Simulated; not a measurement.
Reaction (formal exchange of groups at the Se–C bond): `OC#C[SeH]` + `[Cl][SnH2][Cl]` → `[Cl][SnH]([Cl])[SeH]` + `C#CO`

Isolated molecules relaxed with PBE0-D4/def2-TZVP; ΔE leaves out vibrations. CCSD(T)/CBS adds triple-zeta CCSD(T) − MP2 to the extrapolated MP2 energy (def2 sets, frozen cores). This one scheme is used for every species. Functionals use def2-TZVPP. B3LYP here is the variant with VWN-RPA as its local correlation; programs differ in this. HSE06 is defined as in plane-wave codes. Elements past krypton have def2 core potentials. For Se, Sn outer-core shells are correlated without core-valence functions, which leaves a few kJ/mol of doubt a bond. Scalar relativity is left out up to krypton. One conformer a species, not always the lowest.

```json
{"level": "LDA (SPW92)", "ΔE (kJ/mol)": "-105.3", "difference from CCSD(T)/CBS": "22.1"}
{"level": "BLYP-D4", "ΔE (kJ/mol)": "-117.3", "difference from CCSD(T)/CBS": "10.1"}
{"level": "B3LYP-D4", "ΔE (kJ/mol)": "-119.3", "difference from CCSD(T)/CBS": "8.1"}
{"level": "r2SCANh-D4", "ΔE (kJ/mol)": "-118.2", "difference from CCSD(T)/CBS": "9.2"}
{"level": "HSE06-D4", "ΔE (kJ/mol)": "-115.9", "difference from CCSD(T)/CBS": "11.5"}
{"level": "BHLYP-D4", "ΔE (kJ/mol)": "-124.3", "difference from CCSD(T)/CBS": "3.1"}
{"level": "ωB97X-V", "ΔE (kJ/mol)": "-113.3", "difference from CCSD(T)/CBS": "14.1"}
{"level": "ωB97M-V", "ΔE (kJ/mol)": "-117.5", "difference from CCSD(T)/CBS": "9.9"}
{"level": "B2PLYP", "ΔE (kJ/mol)": "-116.1", "difference from CCSD(T)/CBS": "11.3"}
{"level": "r2SCAN", "ΔE (kJ/mol)": "-116.7", "difference from CCSD(T)/CBS": "10.7"}
{"level": "PBE0", "ΔE (kJ/mol)": "-113.0", "difference from CCSD(T)/CBS": "14.4"}
{"level": "B3LYP", "ΔE (kJ/mol)": "-114.5", "difference from CCSD(T)/CBS": "12.9"}
{"level": "LC-ωPBE", "ΔE (kJ/mol)": "-108.2", "difference from CCSD(T)/CBS": "19.2"}
{"level": "CCSD(T)/def2-SVP", "ΔE (kJ/mol)": "-113.7", "difference from CCSD(T)/CBS": "13.7"}
{"level": "HF/def2-TZVPP", "ΔE (kJ/mol)": "-120.3", "difference from CCSD(T)/CBS": "7.1"}
{"level": "CCSD/def2-TZVPP", "ΔE (kJ/mol)": "-113.4", "difference from CCSD(T)/CBS": "14.0"}
{"level": "CCSD(T)/CBS", "ΔE (kJ/mol)": "-127.4", "difference from CCSD(T)/CBS": "0"}
```

Largest T1 diagnostic among the species: 0.013.

From PBE to PBE0 (25 % exact exchange), in def2-TZVPP and without D4, ΔE moves by −3.2 kJ/mol. The D4 term adds −4.9 kJ/mol with B3LYP and −2.8 kJ/mol with PBE0; it sums over pairs of atoms, weighted by their polarisabilities, and B3LYP, whose exchange is more repulsive, gets the larger term. In def2-TZVPP, CCSD(T) changes the Hartree–Fock value by +7.4 kJ/mol (the triples alone add +0.4 kJ/mol) and MP2 changes it by +3.3 kJ/mol.

CCSD(T)/CBS has its own doubt, a few kJ/mol and more with outer-core shells, so smaller differences from it don't rank the levels.

Wall times of runs on species here (5 to 6 atoms): LC-wPBE/def2-TZVPP single point (2 runs), 0.55 to 1.9 s each; BHLYP-D4/def2-TZVPP single point (4 runs), 0.55 to 2.8 s each; B3LYP-D4/def2-TZVPP single point (4 runs), 0.65 to 3.8 s each; B97M-V/def2-TZVPP single point (4 runs), 1.4 to 5.5 s each; wB97M-V/def2-TZVPP single point (4 runs), 1.7 to 8.5 s each; PBE0-D4/def2-TZVP vibrational analysis (4 runs), 10 to 88 s each. They ran on 2 to 4 threads of AMD EPYC 7B13 or Arm Neoverse V2 (where recorded). Some hosts were shared with other jobs. The program was a development build.
